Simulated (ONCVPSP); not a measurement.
# Logarithmic derivatives: americium, ONCV

- Element: americium (Am)
- Generator: ONCVPSP 4.0.1
- Type: optimised norm-conserving Vanderbilt (ONCV)
- Functional: LDA (Perdew-Zunger)
- Relativity: scalar-relativistic
- Frozen core: [Rn] 5f6
- Valence charge: 3
- Reference configuration: 6d1 7s2
- Partial waves: 7s: rc 2.95 bohr, ncon 4, nbas 8, qcut 1.9 1/bohr, 3 projectors, debl 3.3 Ha; p scattering state at 0.16 Ha: rc 3.05 bohr, ncon 4, nbas 8, qcut 2.3 1/bohr, 2 projectors, debl 0.5 Ha; 6d: rc 3.05 bohr, ncon 5, nbas 8, qcut 2.9 1/bohr, 3 projectors, debl 2 Ha
- Local potential: polynomial inside 2.30 bohr (lpopt 3, dvloc0 0 Ha)
- Core correction: Teter function fitted to the true core (icmod 2), fcfact 0.45

The phase is arctan(r·R′/R) of the radial function R(r), unwrapped; energies in Ha, scanned from -2 to 5 Ha. A pole is an energy at which the radial function vanishes at the test radius. The pseudo phase is shifted by a multiple of π to meet the all-electron one at the reference energy, and phase errors are pseudo minus all-electron; the curves can meet again beyond the range given. Levels narrower than the energy grid can be missing from the lists of poles.

```
channel  radius (bohr)  reference energy (Ha)  poles, all-electron      poles, pseudo  unbroken range about the reference energy with phases within 0.05 rad  phase error 1 Ha above the reference energy (rad)
      s           2.99                  -0.17          -1.97, 1.09         1.06, 4.28                                                            -1.8 to 4.3                                             -0.005
      p           3.10                   0.16          -0.86, 1.77  -1.10, 1.38, 2.40                                                            -0.7 to 1.3                                             -0.012
      d           3.10                  -0.08           0.33, 3.04         0.33, 3.04                                                        the whole range                                             -0.000
```

Note: ghosts flagged at negative energy: p at -32.4 eV; GHOST(+) flagged for p at 41.5 eV, s at 117.4 eV, p at 400.5 eV. A true bound ghost makes a file unfit for plane-wave use.

Phases in the s channel:

```json
{"E (Ha)": "-1.98", "all-electron": "-1.547", "pseudo": "-1.802"}
{"E (Ha)": "-1.80", "all-electron": "-1.772", "pseudo": "-1.819"}
{"E (Ha)": "-1.62", "all-electron": "-1.814", "pseudo": "-1.841"}
{"E (Ha)": "-1.44", "all-electron": "-1.849", "pseudo": "-1.869"}
{"E (Ha)": "-1.26", "all-electron": "-1.890", "pseudo": "-1.906"}
{"E (Ha)": "-1.08", "all-electron": "-1.943", "pseudo": "-1.957"}
{"E (Ha)": "-0.90", "all-electron": "-2.021", "pseudo": "-2.033"}
{"E (Ha)": "-0.72", "all-electron": "-2.147", "pseudo": "-2.158"}
{"E (Ha)": "-0.54", "all-electron": "-2.381", "pseudo": "-2.391"}
{"E (Ha)": "-0.36", "all-electron": "-2.871", "pseudo": "-2.875"}
{"E (Ha)": "-0.18", "all-electron": "-3.617", "pseudo": "-3.617"}
{"E (Ha)": "0.00", "all-electron": "-4.119", "pseudo": "-4.121"}
{"E (Ha)": "0.18", "all-electron": "-4.361", "pseudo": "-4.365"}
{"E (Ha)": "0.36", "all-electron": "-4.492", "pseudo": "-4.496"}
{"E (Ha)": "0.54", "all-electron": "-4.573", "pseudo": "-4.578"}
{"E (Ha)": "0.72", "all-electron": "-4.630", "pseudo": "-4.635"}
{"E (Ha)": "0.90", "all-electron": "-4.673", "pseudo": "-4.679"}
{"E (Ha)": "1.08", "all-electron": "-4.710", "pseudo": "-4.715"}
{"E (Ha)": "1.26", "all-electron": "-4.742", "pseudo": "-4.749"}
{"E (Ha)": "1.44", "all-electron": "-4.775", "pseudo": "-4.781"}
{"E (Ha)": "1.62", "all-electron": "-4.809", "pseudo": "-4.816"}
{"E (Ha)": "1.80", "all-electron": "-4.848", "pseudo": "-4.856"}
{"E (Ha)": "1.98", "all-electron": "-4.898", "pseudo": "-4.907"}
{"E (Ha)": "2.16", "all-electron": "-4.969", "pseudo": "-4.980"}
{"E (Ha)": "2.34", "all-electron": "-5.088", "pseudo": "-5.102"}
{"E (Ha)": "2.52", "all-electron": "-5.333", "pseudo": "-5.354"}
{"E (Ha)": "2.70", "all-electron": "-5.976", "pseudo": "-6.004"}
{"E (Ha)": "2.88", "all-electron": "-6.929", "pseudo": "-6.936"}
{"E (Ha)": "3.06", "all-electron": "-7.360", "pseudo": "-7.360"}
{"E (Ha)": "3.24", "all-electron": "-7.535", "pseudo": "-7.535"}
{"E (Ha)": "3.42", "all-electron": "-7.627", "pseudo": "-7.628"}
{"E (Ha)": "3.60", "all-electron": "-7.683", "pseudo": "-7.685"}
{"E (Ha)": "3.78", "all-electron": "-7.722", "pseudo": "-7.725"}
{"E (Ha)": "3.96", "all-electron": "-7.751", "pseudo": "-7.756"}
{"E (Ha)": "4.14", "all-electron": "-7.774", "pseudo": "-7.784"}
{"E (Ha)": "4.32", "all-electron": "-7.792", "pseudo": "-10.667"}
{"E (Ha)": "4.50", "all-electron": "-7.808", "pseudo": "-10.942"}
{"E (Ha)": "4.68", "all-electron": "-7.822", "pseudo": "-10.960"}
{"E (Ha)": "4.86", "all-electron": "-7.835", "pseudo": "-10.975"}
```

The phases are scanned on a grid, which can step over a narrow ghost, so a range of agreement may be shorter than given.

Timing: the ONCVPSP run behind this took 5.8 s of wall time on one thread (processor not recorded).
